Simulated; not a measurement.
Ts0.5+, configuration [Rn] 5f14 6d10 7s2 7p4.5 (fractional occupations, a model configuration). All-electron calculation, scalar-relativistic Kohn-Sham, PBE, spin-unpolarised, spherical densities, point nucleus. Program: a radial shooting solver on a logarithmic mesh with Libxc functionals.

Normalised radial functions P(r) = r R(r), r in bohr:

r	6d	7s
0.0008086	0.0000	0.0759
0.001105	0.0001	0.0842
0.001521	0.0001	0.0914
0.002078	0.0003	0.0955
0.002862	0.0007	0.0943
0.00391	0.0014	0.0847
0.005385	0.0032	0.0628
0.007356	0.0069	0.0266
0.01013	0.0148	-0.0249
0.01384	0.0304	-0.0814
0.01906	0.0603	-0.1248
0.02604	0.1097	-0.1216
0.03557	0.1800	-0.0466
0.04899	0.2545	0.0881
0.06692	0.2732	0.1797
0.09216	0.1532	0.0969
0.1259	-0.1156	-0.1380
0.1734	-0.3576	-0.2334
0.2369	-0.2433	0.0467
0.3262	0.2496	0.3322
0.4457	0.5376	0.0494
0.6137	0.1186	-0.4466
0.8384	-0.6375	-0.2736
1.155	-1.0132	0.4644
1.577	-0.8088	0.8849
2.155	-0.4089	0.7178
2.968	-0.1289	0.3295
4.054	-0.0249	0.0888
5.583	-0.0023	0.0118
7.628	-0.0001	0.0007

6d: eigenvalue -35.054 eV, 3 radial nodes at r = 0.112, 0.281, 0.645 bohr, <r> = 1.35 bohr, 90 % of the charge inside 1.97 bohr. 7s: eigenvalue -29.169 eV, 6 radial nodes at r = 0.00876, 0.0401, 0.106, 0.228, 0.458, 0.952 bohr, <r> = 1.84 bohr, 90 % of the charge inside 2.63 bohr.

The calculation behind this took 0.24 s on one thread (processor not recorded).
